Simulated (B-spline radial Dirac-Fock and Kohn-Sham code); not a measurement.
Scattering functions of Po⁺

System: Po⁺, [Xe] 4f14 5d10 6s2 6p3.

The run's input, task.json:

```json
{"items": [{
  "Z": 84,
  "q": 1,
  "cfg": [[1, 0, 2], [2, 0, 2], [2, 1, 6], [3, 0, 2], [3, 1, 6], [3, 2, 10], [4, 0, 2], [4, 1, 6], [4, 2, 10], [4, 3, 14], [5, 0, 2], [5, 1, 6], [5, 2, 10], [6, 0, 2], [6, 1, 3]],
  "A": 209,
  "rrms": 5.5628,
  "do": ["scatter"],
  "s": [0.0, 0.09, 0.12, 0.14, 0.17, 0.21, 0.26, 0.33, 0.4, 0.49, 0.61, 0.75, 0.92, 1.13, 1.39, 1.72, 2.11, 2.6, 3.2, 3.94, 4.85, 5.97, 7.35],
  "pz": [0, 0.1, 0.2, 0.3, 0.4, 0.5, 0.6, 0.8, 1.0, 1.2, 1.4, 1.6, 1.8, 2.0, 2.5, 3.0, 4.0, 5.0, 7.0, 10.0, 15.0, 20.0, 30.0, 40.0, 60.0, 100.0],
  "hv_scatter": [1000, 2000, 5000, 8047.8, 17479.3, 20000, 50000, 500000]
}]}
```

Command: `python xray_run.py task.json out`

The computed values come from an atomic code on a B-spline grid: configuration-average Dirac-Fock orbitals. f₀ is the Fourier transform of the spherical electron density, S the Waller-Hartree incoherent function, and s = sin θ/λ. The electron scattering factor follows from the Mott-Bethe formula f_e = 0.023934 Å⁻¹·(Z − f₀)/s².

```
s (Å⁻¹)      f₀       S  f_e (Å)
      0  83.000   0.000        –
   0.09  79.627   3.434   12.922
   0.12  77.440   5.309   10.904
   0.14  75.852   6.558    9.950
   0.17  73.388   8.373    8.789
   0.21  70.099  10.640    7.544
   0.26  66.142  13.220    6.323
   0.33  60.989  16.487    5.057
    0.4  56.292  19.555    4.145
   0.49  50.916  23.323    3.298
   0.61  44.874  28.010    2.517
   0.75  39.188  32.877    1.907
   0.92  33.622  37.719    1.425
   1.13  28.016  42.402    1.049
   1.39  22.619  47.188    0.760
   1.72  18.063  52.398    0.533
   2.11  15.019  57.617    0.371
    2.6  12.617  62.695    0.253
    3.2  10.066  66.955    0.173
   3.94   7.484  70.468    0.118
   4.85   5.637  73.459    0.080
   5.97   4.590  75.992    0.053
   7.35   3.746  78.060    0.036
```

f₀ starts at the number of electrons, 83, and has fallen to half at s ≈ 0.69 Å⁻¹. The sum of ⟨r²⟩ over the electrons is 63.04 bohr². For an ion f_e diverges as s goes to zero, because of the net charge.
